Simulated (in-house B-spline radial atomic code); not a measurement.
Successive ionisation energies of thorium; each step leads to the configuration of the next row (after the last: [Kr] 4d10 4f14 5s2 5p1/2(2) 5p3/2(2)). Dirac energy differences include first-order Breit, QED and recoil terms. NIST's values go from ground level to ground level; the uncertainty of those that are theory runs from under 0.1 % in few-electron ions to several per cent in heavy many-electron ones. Computed with an all-electron radial atomic-structure program (B-spline basis): Dirac-Hartree-Fock, jj configuration that fills j = l - 1/2 first, finite nuclei.

A number in brackets counts the electrons of a j subshell.

| ion | configuration | ionisation energy (eV) | tabulated value (eV) | tabulated kind | computed minus tabulated (eV) | highest orbital | largest mean radius (bohr) |
| --- | --- | --- | --- | --- | --- | --- | --- |
| Th11+ | [Xe] 4f14 5d10 6s1 | 181.5 | 181 | tabulated theory | 0.5 | 6s1/2 | 1.3994 |
| Th12+ | [Xe] 4f14 5d10 | 261.8 | 262 | tabulated theory | -0.2 | 5d5/2 | 0.90668 |
| Th13+ | [Xe] 4f14 5d3/2(4) 5d5/2(5) | 286.1 | 285 | tabulated theory | 1.1 | 5d5/2 | 0.89461 |
| Th14+ | [Xe] 4f14 5d3/2(4) 5d5/2(4) | 310.8 | 310 | tabulated theory | 0.8 | 5d5/2 | 0.88346 |
| Th15+ | [Xe] 4f14 5d3/2(4) 5d5/2(3) | 336.0 | 336 | tabulated theory | 0.0 | 5d5/2 | 0.87278 |
| Th16+ | [Xe] 4f14 5d3/2(4) 5d5/2(2) | 361.7 | 362 | tabulated theory | -0.3 | 5d5/2 | 0.86252 |
| Th17+ | [Xe] 4f14 5d3/2(4) 5d5/2(1) | 387.8 | 389 | tabulated theory | -1.2 | 5d5/2 | 0.85265 |
| Th18+ | [Xe] 4f14 5d3/2(4) | 424.2 | 424 | tabulated theory | 0.2 | 5d3/2 | 0.82398 |
| Th19+ | [Xe] 4f14 5d3/2(3) | ? | ? | tabulated theory | ? | ? | ? |
| Th20+ | [Xe] 4f14 5d3/2(2) | ? | ? | tabulated theory | ? | ? | ? |
| Th21+ | [Xe] 4f14 5d3/2(1) | 507.6 | 508 | tabulated theory | -0.4 | 5d3/2 | 0.79789 |
| Th22+ | [Xe] 4f14 | ? | ? | tabulated theory | ? | ? | ? |
| Th23+ | [Kr] 4d10 4f14 5s2 5p1/2(2) 5p3/2(3) | 662.2 | 680 | tabulated theory | -17.8 | 5p3/2 | 0.73643 |

**Question.** Fill in the row of Th19+.

**Answer.** ionisation energy (eV): 451.6; tabulated value (eV): 451; computed minus tabulated (eV): 0.6; highest orbital: 5d3/2; largest mean radius (bohr): 0.81468.

**Question.** Fill in the row of Th20+.

**Answer.** ionisation energy (eV): 479.4; tabulated value (eV): 480; computed minus tabulated (eV): -0.6; highest orbital: 5d3/2; largest mean radius (bohr): 0.80615.

**Question.** Fill in the row of Th22+.

**Answer.** ionisation energy (eV): 631.5; tabulated value (eV): 650; computed minus tabulated (eV): -18.5; highest orbital: 5p3/2; largest mean radius (bohr): 0.74254.

Time and hardware: 14 timed runs behind this took 0.7 to 2 s of wall time each (median 1.1 s), on one thread (processor not recorded).
